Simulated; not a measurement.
The same group exchange along the group B, Al, Ga, In.

Program: an electronic-structure code. Geometries: PBE0-D4/def2-TZVP. ΔE: electronic, gas phase. CBS: MP2 limit from def2 TZ/QZ plus the TZ coupled-cluster correction, frozen cores. This one scheme is used for every species. Functionals use def2-TZVPP. def2 core potentials past Kr. For Ga, In outer-core shells are correlated without core-valence functions, which leaves a few kJ/mol of doubt a bond. Scalar relativity is left out up to krypton. One conformer a species, not always the lowest.

| reaction | CCSD(T)/CBS(def2) (kJ/mol) |
| --- | --- |
| `CNB(F)F` + `CC#C[SiH3]` → `CC#C[SiH2]C` + `NB(F)F` | -79 |
| `C[NH][Al]([F])[F]` + `CC#C[SiH3]` → `CC#C[SiH2]C` + `[NH2][Al]([F])[F]` | -90 |
| `C[NH][Ga]([F])[F]` + `CC#C[SiH3]` → `CC#C[SiH2]C` + `[NH2][Ga]([F])[F]` | -86 |
| `C[NH][In]([F])[F]` + `CC#C[SiH3]` → `CC#C[SiH2]C` + `[NH2][In]([F])[F]` | ? |

(1) Fill in the missing values. (Best estimate.)

Largest T1 diagnostic: 0.016, for `[NH2][In]([F])[F]`.

Answers

(1) Computed: `C[NH][In]([F])[F]` + `CC#C[SiH3]` → `CC#C[SiH2]C` + `[NH2][In]([F])[F]`: -89.9 kJ/mol.

Wall times of runs on species here (6 to 13 atoms): PBE0-D4/def2-TZVPP single point (10 runs), 1.1 to 5 s each; PBE0-D4/def2-TZVP vibrational analysis (9 runs), 30 s to 3.8 min each. They ran on 2 to 4 threads of Arm Neoverse V1 or Arm Neoverse V2 (where recorded). Some hosts were shared, so the times are rough. The program was a development build.
